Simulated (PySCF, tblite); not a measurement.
Isomers of C4H14Si3. Computed with GFN2-xTB (tblite): harmonic, unscaled wavenumbers at the GFN2-xTB geometry, gas phase. This tight-binding method is rough: wavenumbers can miss measured ones by several per cent, in bad cases by 10 to 20. Modes of hydrogen on silicon can be 10 to 20 % off. One conformer each.

Electronic energies: PBE0/pcSseg-1 single points on the GFN2-xTB geometries (PySCF, gas phase).

```json
{"SMILES": "C[Si@]1([SiH3])CCC[SiH2]1", "electronic energy, lowest = 0 (kcal/mol)": "0.0"}
{"SMILES": "C[SiH2]C[C@@H]1C[SiH2][SiH2]1", "electronic energy, lowest = 0 (kcal/mol)": "21.0"}
{"SMILES": "C[SiH2]C/C([SiH3])=C\\[SiH3]", "electronic energy, lowest = 0 (kcal/mol)": "30.1"}
{"SMILES": "C[SiH2]C/C=C/[SiH2][SiH3]", "electronic energy, lowest = 0 (kcal/mol)": "23.9"}
{"SMILES": "[SiH3]C([SiH3])([SiH3])C1CC1", "electronic energy, lowest = 0 (kcal/mol)": "41.6"}
{"SMILES": "C=C(C)C([SiH3])([SiH3])[SiH3]", "electronic energy, lowest = 0 (kcal/mol)": "36.8"}
```

Q: How do GFN2-xTB zero-point energies change the relative energies?

A: 
```
                       SMILES  ZPE (kcal/mol)  of it from modes above 1550 cm⁻¹  electronic (kcal/mol)  with ZPE, lowest = 0 (kcal/mol)  lowest mode (cm⁻¹)  rings
    C[Si@]1([SiH3])CCC[SiH2]1           100.6                              54.2                    0.0                              0.0                  13      1
C[SiH2]C[C@@H]1C[SiH2][SiH2]1            98.5                              53.0                   21.0                             18.9                  35      1
    C[SiH2]C/C=C/[SiH2][SiH3]            95.3                              54.6                   23.9                             18.6                 14i      0
  C[SiH2]C/C([SiH3])=C\[SiH3]            94.0                              53.6                   30.1                             23.4                  32      0
C=C(C)C([SiH3])([SiH3])[SiH3]            93.3                              53.1                   36.8                             29.4                  42      0
 [SiH3]C([SiH3])([SiH3])C1CC1            94.2                              50.8                   41.6                             35.1                  21      1
```

The zero-point energies span 7.3 kcal/mol, from `C=C(C)C([SiH3])([SiH3])[SiH3]` to `C[Si@]1([SiH3])CCC[SiH2]1`. Slightly imaginary modes are left out of the zero-point energy: `C[SiH2]C/C=C/[SiH2][SiH3]` 14.4i cm⁻¹. The lowest isomer stays, but the order above it changes.

Q: And how do the electronic energies of GFN2-xTB itself compare?

A: `C[Si@]1([SiH3])CCC[SiH2]1` 0.0; `C[SiH2]C[C@@H]1C[SiH2][SiH2]1` 9.0; `C[SiH2]C/C=C/[SiH2][SiH3]` 10.4; `C[SiH2]C/C([SiH3])=C\[SiH3]` 2.6; `C=C(C)C([SiH3])([SiH3])[SiH3]` 0.7; `[SiH3]C([SiH3])([SiH3])C1CC1` 0.1 kcal/mol, lowest = 0. Against the energies above, taken from the same isomer `C[Si@]1([SiH3])CCC[SiH2]1`, the largest difference is 41.5 kcal/mol.

Q: What do entropy and thermal enthalpy add at 298.15 K and 1 bar (rigid rotor, harmonic oscillator, one conformer each)?

A: 
| SMILES | point group | symmetry number | S (cal/(mol K)) | H − H(0) (kcal/mol) | ZPE + H − H(0) − TS (kcal/mol) |
| --- | --- | --- | --- | --- | --- |
| C[SiH2]C[C@@H]1C[SiH2][SiH2]1 | C1 | 1 | 106.4 | 8.02 | 74.8 |
| C[SiH2]C/C([SiH3])=C\[SiH3] | C1 | 1 | 114.1 | 8.82 | 68.8 |
| C=C(C)C([SiH3])([SiH3])[SiH3] | C1 | 1 | 106.6 | 8.46 | 70.0 |

Not tabulated: `C[Si@]1([SiH3])CCC[SiH2]1` (lowest mode only 13 cm⁻¹); `C[SiH2]C/C=C/[SiH2][SiH3]` (lowest mode only 14i cm⁻¹); `[SiH3]C([SiH3])([SiH3])C1CC1` (lowest mode only 21 cm⁻¹).

Wall time of the runs with 21 atoms in the input: PBE0/pcSseg-1 NMR shielding in PySCF (6 runs), 36 to 81 s each. They ran on one thread of various Arm Neoverse processors. The times give a sense of scale. The hosts were shared with other jobs.
